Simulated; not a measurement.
`CCOB(O)O` + `OB(F)F` → `COB(F)F` + `COB(O)O`  (substitution at a C–C bond)

Isolated molecules relaxed with PBE0-D4/def2-TZVP; ΔE leaves out vibrations. CBS: MP2 limit from def2 TZ/QZ plus the TZ coupled-cluster correction, frozen cores. This one scheme is used for every species. DFT in def2-TZVPP. One conformer a species, not always the lowest.

```
             level  ΔE (kJ/mol)  difference from CCSD(T)/CBS
         r2SCAN-D4         64.8                         -2.5
           ωB97X-V         61.6                         -5.7
            B2PLYP         62.1                         -5.2
              PBE0         64.9                         -2.4
SCS-MP2/def2-TZVPP         65.2                         -2.1
   CCSD/def2-TZVPP         65.3                         -2.0
     HF/def2-QZVPP         55.9                        -11.4
    MP2/def2-QZVPP         71.6                          4.3
      HF/CBS(def2)         55.8                        -11.5
     MP2/CBS(def2)         72.4                          5.1
       CCSD(T)/CBS         67.3                            0
```

Largest T1 diagnostic among the species: 0.012.

In def2-TZVPP, CCSD(T) changes the Hartree–Fock value by +9.6 kJ/mol (the triples alone add +0.7 kJ/mol) and MP2 changes it by +14.7 kJ/mol.

CCSD(T)/CBS has its own doubt, a few kJ/mol and more with outer-core shells, so smaller differences from it don't rank the levels.

Wall times of runs on species here (5 to 13 atoms): PBE0-D4/def2-TZVPP single point (4 runs), 0.75 to 3 s each on 2 to 4 threads, plus one NVIDIA H100 GPU for one of the runs; PBE0-D4/def2-TZVP vibrational analysis (3 runs), 20 s to 1.9 min each on 2 to 4 threads. They ran on various AMD EPYC, Arm Neoverse and Intel Xeon processors (where recorded). Some hosts and some GPUs were shared, so the times are rough. The program was a development build.
